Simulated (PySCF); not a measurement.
## A survey of $^{33}$S NMR shifts

Computed data (PySCF 2.14): GFN2-xTB structure, shieldings: GIAO PBE0/pcSseg-1. In vacuum, non-relativistic Hamiltonian, one averaged value for each set of equivalent atoms, single conformer.

Shieldings were converted by a linear fit to measured shifts: $^{33}$S: δ = 158.28 − 0.937σ (rms 33.3 ppm, 20 shifts vs sulfate, solution or neat liquid). Occasional misses reach two or three times the rms, and more in compound classes unlike the fitted ones.

**Question.** Give the $^{33}$S shifts of `CN[Si@@H]1CCC[Si@@H](S)N1`, `CN[Si@@H]1CC[Si@@H](S)NC1`, `CN[Si@H]1S[SiH2]CCN1C`.

**Answer.** 
```
                 compound                                  environment  δ (ppm)
CN[Si@@H]1CCC[Si@@H](S)N1                       sulfur bonded to Si, H     -480
CN[Si@@H]1CC[Si@@H](S)NC1                       sulfur bonded to Si, H     -512
    CN[Si@H]1S[SiH2]CCN1C  sulfur bonded to 2 Si, in a 6-membered ring     -588
```

**Question.** Match the shifts -316, -484, -567 ppm to `CNC[Si@@H]1CC[Si@H](S)N1`, `O=C(O)[Si]1(O)SC=CS1`, `C=C[Si@@H](S[SiH2]N)N(C)C`.

**Answer.** -316: O=C(O)[Si]1(O)SC=CS1 (sulfur bonded to C, Si, in a 5-membered ring); -484: CNC[Si@@H]1CC[Si@H](S)N1 (sulfur bonded to Si, H); -567: C=C[Si@@H](S[SiH2]N)N(C)C (sulfur bonded to 2 Si).

Cost: 6 timed runs behind this (PBE0/pcSseg-1 NMR shielding; inputs of 13 to 23 atoms) needed 73 s to 2.3 min of wall time each (median 1.7 min), on one thread of Arm Neoverse N1 or Arm Neoverse V1. The hosts were shared with other jobs, which can slow a run.
